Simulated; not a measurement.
Two structures of CH7AlO2, closed shell, reached by relaxing down either side of one saddle point (PBE0-D4/def2-TZVP). Energies are electronic, without zero-point energy. Program: an electronic-structure code. Basis: def2-TZVPP and def2-QZVPP. Cores are frozen in the correlated methods. Extrapolation: Hartree–Fock as exp(−7.88 √X), correlation as X^−2.97. First:

Al1  (-0.268, 0.117, -0.508)
C2  (1.560, 0.308, 0.111)
O3  (-0.915, -1.324, -1.141)
O4  (-1.267, 1.488, -0.552)
H5  (-1.164, -0.125, 1.874)
H6  (-1.190, -0.844, 1.662)
H7  (1.667, 1.187, 0.752)
H8  (2.251, 0.435, -0.729)
H9  (1.897, -0.566, 0.674)
H10  (-0.413, -2.130, -1.244)
H11  (-2.157, 1.455, -0.900)
(Å)

Second:

```xyz
11
angstrom
Al -1.3268 -0.2554 -0.2383
C 1.4954 0.3571 0.7950
O -0.8173 -1.4642 -1.3167
O -1.5375 1.3122 -0.8388
H 1.2378 -0.0522 1.7712
H -1.7354 -0.5544 1.2494
H 2.5336 0.6886 0.8006
H 0.8599 1.2173 0.5733
H 1.3875 -0.4125 0.0264
H -0.7345 -2.3843 -1.0738
H -1.3627 1.5479 -1.7484
```

Problem. Which bonds change from the first to the second?

Solution. CH₅AlO₂ ([CH3][Al]([OH])[OH]) + H₂ → AlH₃O₂ ([OH][AlH][OH]) + CH₄; bonds formed: Al1–H6, C2–H5; bonds broken: Al1–C2, H5–H6.

Problem. Give the saddle point's structure and its height above each. (An estimate is asked for; the value comes from the calculation.)

Solution. The calculation gives: 37.08 kcal/mol above the first and 43.04 kcal/mol above the second (CCSD(T) at an estimated basis limit (MP2 extrapolated from triple and quadruple zeta, plus CCSD(T) − MP2 in triple zeta)).
Al1  (-0.625, -0.048, -0.279)
C2  (1.299, 0.236, 0.483)
O3  (-0.825, -1.415, -1.260)
O4  (-1.212, 1.472, -0.742)
H5  (0.062, -0.146, 1.217)
H6  (-0.953, -0.411, 1.409)
H7  (1.600, 0.865, 1.323)
H8  (1.506, 0.840, -0.415)
H9  (1.920, -0.660, 0.452)
H10  (-0.746, -2.317, -0.960)
H11  (-2.026, 1.584, -1.228)
(Å)

No T1 diagnostic of these runs exceeds 0.012.

Labels in which every atom is bracketed show which atoms are joined, not bond orders.

For scale, one of the runs: CCSD(T)/def2-TZVPP, 233 basis functions (an equivalent command: `dft run in.yaml --threads 4`). The run took 79 s on 4 CPU threads (shared host), with 4.2 GiB of host memory at its peak.
